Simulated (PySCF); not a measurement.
**Unknown compound**

Molecular formula: C4H6F2O2Si. Simulated spectra:

1H NMR (400 MHz, computed): δ 10.04 (m, 1H), 7.82 (m, 1H), 7.24 (m, 1H), 5.15 (s, 3H).

13C{1H} NMR (computed): δ 191.4 (CH), 163.4 (CH), 124.1 (C), 115.9 (CH).

[PySCF: NMR shieldings at PBE0/pcSseg-1/GIAO; GFN2-xTB geometry; one conformer; one averaged value for each set of equivalent atoms; no solvent model; non-relativistic Hamiltonian]

Scale: 1H, 13C vs TMS (reference shieldings calculated alike).

Question: Choose the structure that fits.
A. O=C1CC(O[SiH](F)F)C1
B. COC1=C[C@@H](F)[Si@@H](F)O1
C. O=C/C(=C/O[SiH3])C(F)F
D. COC1=C[C@@H](F)[Si@H](F)O1

Answer: C. 

The formula gives 2 degrees of unsaturation (no ring in the answer). 4 carbon signals for 4 carbons: no two carbons are equivalent. Carbon types of the structure: 1 × C, 3 × CH, leaving 3 H on heteroatoms. δC 191.4: aldehyde carbonyl carbon; low-lying n→π* states of the double bond to the heteroatom give a large paramagnetic term (-245 ppm). δC 163.4: alkene carbon bearing oxygen; an sp2 carbon further deshielded by the attached heteroatom. δC 124.1: β carbon of an enol-ether or enamine type C=C. δC 115.9: allylic sp3 CH bonded to 2 F; 2 electronegative neighbours deshield it. δH 10.04: hydrogen on an aldehyde carbonyl carbon; deshielded by the polar, anisotropic C=O bond.

The others: COC1=C[C@@H](F)[Si@H](F)O1 has carbons computed at 172.0, 93.3, 81.7, 55.8, with a different DEPT pattern; COC1=C[C@@H](F)[Si@@H](F)O1 has carbons computed at 171.0, 89.1, 80.8, 55.7, with a different DEPT pattern; O=C1CC(O[SiH](F)F)C1 would give 3 carbon signals, not 4.

Splittings by 19F in the carbon and heteronuclear signals aren't shown, as no couplings were computed. Shifts are as computed. Against solution values, carbons near 30 ppm lie about +3 ppm off and those near 130 ppm about +5 ppm. Of 1309 compounds with measured shifts, 239 miss one by over three times the rms of a fit or turn the order of signals round; such compounds aren't used in these exercises. Multiplicities follow the n + 1 count of equivalent neighbours, as no J values were calculated; m marks all less simple cases, F and P coupling included.

Timing: 4 timed runs behind this (PBE0/pcSseg-1 NMR shielding; inputs of 15 atoms) needed 53 to 68 s of wall time each, on one thread of Arm Neoverse N1. The hosts were shared with other jobs.
